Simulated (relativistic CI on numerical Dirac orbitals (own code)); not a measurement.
Es27+: computed level list

These numbers are calculated, not measured: Dirac-Coulomb-Breit CI, orbitals from a KLI potential per configuration, model QED (radiative potential, 1s self-energy scaled to tabulated hydrogen-like ionisation energies), unscaled Slater integrals (own radial code, finite nucleus).

Configurations in the expansion (outside the closed core [Kr] 4d10 4f14): 5s2 5p6 5d4, 5s2 5p6 5d3 5f, 5s2 5p5 5d5, 5s2 5p6 5d3 6s, 5s2 5p6 5d3 5g, 5s 5p6 5d5, 5s2 5p5 5d4 5f, 5s2 5p6 5d3 6p, 5s2 5p6 5d2 5f 6s, 5s2 5p5 5d4 5g, 5s 5p6 5d4 5f, 5s2 5p6 5d2 6s 6p, 5s2 5p6 5d3 6d, 5s2 5p5 5d4 6s, 5s2 5p6 5d3 6f, 5s2 5p6 5d3 7s, 5s2 5p6 5d3 7p, 5s2 5p6 5d2 6s2, 5s2 5p6 5d 5f 6s2, 5s2 5p6 5d 5g 6s2, 5s2 5p5 5d2 5f 6s2, 5p6 5d6, 5p5 5d7, 5p5 5d6 5f. Double excitations out of closed p, d and f shells are left out; levels of such configurations are missing from the list, as are those of other unlisted configurations, and high levels can miss mixing partners. These lack a partner that the ground configuration has and come out too high: 5s2 5p5 5d4 5g, 5s2 5p5 5d4 6s.

The lowest level is 5s2 5p6 5d4 3P_0, with 59 % of that term; Hund's rules for 5s2 5p6 5d4 give 5D with J = 0, of which the calculation keeps J, while another term leads.

| No. | Configuration | Term | J | E (eV) | % | Landé g | Lifetime (s) |
| --- | --- | --- | --- | --- | --- | --- | --- |
| 1 | 5s2 5p6 5d4 | 3P | 0 | 0.0000 | 59 |  |  |
| 2 | 5s2 5p6 5d4 | 5D | 1 | 14.7304 | 59 | 1.498 | 2.36e-05 |
| 3 | 5s2 5p6 5d4 | 3F | 4 | 18.1600 | 28 | 1.068 |  |
| 4 | 5s2 5p6 5d4 | 5D | 2 | 18.7305 | 36 | 1.218 | 1.54e-03 |
| 5 | 5s2 5p6 5d4 | 3F | 3 | 19.5914 | 29 | 1.128 | 5.87e-02 |
| 6 | 5s2 5p6 5d4 | 5D | 0 | 32.1461 | 65 |  | 8.94e-06 |
| 7 | 5s2 5p6 5d4 | 5D | 2 | 32.2550 | 51 | 1.277 | 1.30e-05 |
| 8 | 5s2 5p6 5d4 | 3H | 4 | 32.8830 | 40 | 1.150 | 2.30e-05 |
| 9 | 5s2 5p6 5d4 | 5D | 3 | 33.2281 | 48 | 1.177 | 2.31e-05 |
| 10 | 5s2 5p6 5d4 | 3H | 5 | 34.4241 | 67 | 1.086 | 4.49e-05 |
| 11 | 5s2 5p6 5d4 | 1I | 6 | 35.3479 | 53 | 1.075 | 4.68e-02 |
| 12 | 5s2 5p6 5d4 | 3D | 1 | 35.7013 | 41 | 1.079 | 2.21e-05 |
| 13 | 5s2 5p6 5d4 | 3F | 3 | 36.6154 | 44 | 1.075 | 3.28e-05 |
| 14 | 5s2 5p6 5d4 | 3G | 4 | 36.8677 | 54 | 1.034 | 1.05e-04 |
| 15 | 5s2 5p6 5d4 | 3F | 2 | 37.2878 | 33 | 1.079 | 7.23e-05 |
| 16 | 5s2 5p6 5d4 | 3F | 2 | 41.0999 | 49 | 0.996 | 1.57e-05 |
| 17 | 5s2 5p6 5d4 | 3F | 4 | 41.9340 | 65 | 1.193 | 5.64e-05 |
| 18 | 5s2 5p6 5d4 | 1D | 2 | 45.4184 | 42 | 1.112 | 1.89e-04 |
| 19 | 5s2 5p6 5d4 | 3P | 0 | 49.8523 | 58 |  | 3.24e-05 |
| 20 | 5s2 5p6 5d4 | 5D | 4 | 50.5107 | 37 | 1.166 | 1.01e-05 |
| 21 | 5s2 5p6 5d4 | 3F | 3 | 50.8352 | 42 | 1.207 | 8.98e-06 |
| 22 | 5s2 5p6 5d4 | 3D | 1 | 52.3318 | 50 | 0.990 | 7.07e-06 |
| 23 | 5s2 5p6 5d4 | 3G | 5 | 52.4702 | 67 | 1.143 | 1.82e-05 |
| 24 | 5s2 5p6 5d4 | 3H | 6 | 52.6922 | 53 | 1.086 | 2.13e-05 |
| 25 | 5s2 5p6 5d4 | 3F | 2 | 54.8859 | 46 | 1.060 | 1.09e-05 |
| 26 | 5s2 5p6 5d4 | 3D | 3 | 55.3502 | 35 | 1.086 | 1.47e-05 |
| 27 | 5s2 5p6 5d4 | 1S | 0 | 57.5172 | 75 |  | 1.94e-05 |
| 28 | 5s2 5p6 5d4 | 3P | 1 | 59.3406 | 89 | 1.424 | 1.17e-05 |
| 29 | 5s2 5p6 5d4 | 3F | 3 | 59.3498 | 65 | 1.064 | 1.70e-05 |
| 30 | 5s2 5p6 5d4 | 1G | 4 | 59.8070 | 65 | 1.051 | 1.41e-05 |

Energies count from the lowest computed level; lifetimes are radiative, by E1, M1, E2, M2, E3 decay to levels of this space only; some are left blank where a channel outside the calculation adds to the decay or the decay crosses a small, uncertain gap.

The mean weight of the leading LS term, summed over parents, in these 30 levels is 51 %, and that of the leading jj configuration (from the same eigenvectors) 95 %, so jj coupling describes them better and the LS labels are nominal.

At this charge energies of transitions that change n are usually good to better than 1 %, and those within a shell (Δn = 0) to a few per cent. Terms inside the open d or f shell come out 10 to 20 % too wide with unscaled integrals.

LS names give the leading component of a level, which can be under half, so a name can repeat, a term be missing and a line seem to break the LS rules.

Run time: the calculation behind this needed 22 s of wall time on one thread of Intel Xeon Platinum 8259CL (Skylake/Cascade Lake). The host was shared, so the time is rough.
